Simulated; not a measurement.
Reaction (formal exchange of groups at a C–O bond): `C[O][In]([F])[Br]` + `C[CH2][AlH][CH3]` → `CC[CH2][AlH][CH3]` + `[OH][In]([F])[Br]`

Calculated with an electronic-structure code (gas phase, PBE0-D4/def2-TZVP geometries, no zero-point term in ΔE). CCSD(T)/CBS is the MP2 limit (def2-TZVPP, def2-QZVPP) plus CCSD(T) − MP2 in def2-TZVPP, frozen cores. DFT in def2-TZVPP. B3LYP here is the variant with VWN-RPA as its local correlation; programs differ in this. def2 core potentials past Kr. For Br, In outer-core shells are correlated without core-valence functions, which leaves a few kJ/mol of doubt a bond. Scalar relativity is left out up to krypton. Each species was taken in one conformer, which may not be the lowest.

| level | ΔE (kJ/mol) | difference from CCSD(T)/CBS |
| --- | --- | --- |
| BLYP-D4 | -54.8 | 10.2 |
| r2SCAN-D4 | -61.4 | 3.6 |
| B97M-V | -61.3 | 3.7 |
| PBE0-D4 | -63.9 | 1.1 |
| B3LYP-D4 | -57.3 | 7.7 |
| ωB97X-V | -60.2 | 4.8 |
| ωB97M-V | -63.8 | 1.2 |
| r2SCAN | -60.4 | 4.6 |
| BHLYP | -55.3 | 9.7 |
| LC-ωPBE | -62.0 | 3.0 |
| RPA@PBE/def2-TZVPP | -58.5 | 6.5 |
| CCSD/def2-SVP | -54.9 | 10.1 |
| CCSD(T)/def2-SVP | -55.6 | 9.4 |
| CCSD/def2-TZVPP | -62.5 | 2.5 |
| CCSD(T)/def2-TZVPP | -63.5 | 1.5 |
| HF/CBS(def2) | -50.6 | 14.4 |
| CCSD(T)/CBS | -65.0 | 0 |

Largest T1 diagnostic among the species: 0.015.

From BLYP to BHLYP (50 % exact exchange), in def2-TZVPP and without D4, ΔE moves by −7.0 kJ/mol. At CCSD(T), def2-SVP lies +9.4 kJ/mol from the extrapolated value and def2-TZVPP +1.5 kJ/mol.

CCSD(T)/CBS has its own doubt, a few kJ/mol and more with outer-core shells, so smaller differences from it don't rank the levels.

Wall-clock times of runs on species here (5 to 16 atoms): BLYP-D4/def2-TZVPP single point (4 runs), 0.95 to 2.6 s each; B3LYP-D4/def2-TZVPP single point (4 runs), 2 to 6 s each; wB97M-V/def2-TZVPP single point (4 runs), 4.6 to 13 s each; CCSD(T)/def2-TZVPP single point (4 runs), 39 s to 5.4 min each. They ran on 2 to 4 threads of various AMD EPYC, Arm Neoverse and Intel Xeon processors (where recorded). Some hosts were shared with other jobs. The program was a development build.
